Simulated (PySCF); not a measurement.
An unknown shows these calculated signals:

$^{1}$H NMR (400 MHz, computed): δ 3.94 (s, 3H), 3.08 (br s, 1H), 2.10 (s, 3H), 0.69 (br s, 2H).

$^{13}$C{$^{1}$H} NMR (computed): δ 179.5 (C), 52.4 (CH3), 24.1 (CH3).

Computed data (PySCF 2.14): GFN2-xTB structure, σ from GIAO-PBE0/pcSseg-1. Isolated molecule, non-relativistic Hamiltonian, equivalent nuclei averaged, single conformer.

δ = σ(ref) − σ, references computed at the same level: TMS for $^{1}$H and $^{13}$C.

Problem. Which of these does the molecule contain: an NH or NH2 group, a Si–CH3 group, an OH group, a benzene ring, a CF3 group?

Solution. 
- An NH or NH2 group: yes (δH 0.69 (br s)).
- A Si–CH3 group: no.
- An OH group: yes (δH 3.08 (br s)).
- A benzene ring: no.
- A CF3 group: no.

The data belong to `CC(O[Si@@](OC)(N)O)=O`, C₃H₉NO₄Si; they needn't prove each group on their own.

Carbon signals by region: 1 in the far downfield region (above 160 ppm), 1 at 50–100 ppm, 1 below 50 ppm. Above 160 ppm: 179.5, carbonyl carbon.

OH/NH shifts are gas-phase values; hydrogen bonding in solution moves them, usually downfield. Shifts are as computed. Against solution values, carbons near 30 ppm lie about +3 ppm off and those near 130 ppm about +5 ppm. Of 1309 compounds with measured shifts, 239 miss one by over three times the rms of a fit or turn the order of signals round; such compounds aren't used in these exercises. No couplings were computed; multiplicities are counted from neighbouring protons, with m where these are inequivalent, close in shift, in a saturated or five-membered ring or joined by F or P, and br s for small geminal =CH2 splittings.

Run time: the PBE0/pcSseg-1 NMR shielding run behind this (18 atoms in its input) took 69 s (wall time) on one thread of Arm Neoverse N1, with a peak memory of 0.92 GiB. The host was shared, so the time is rough.
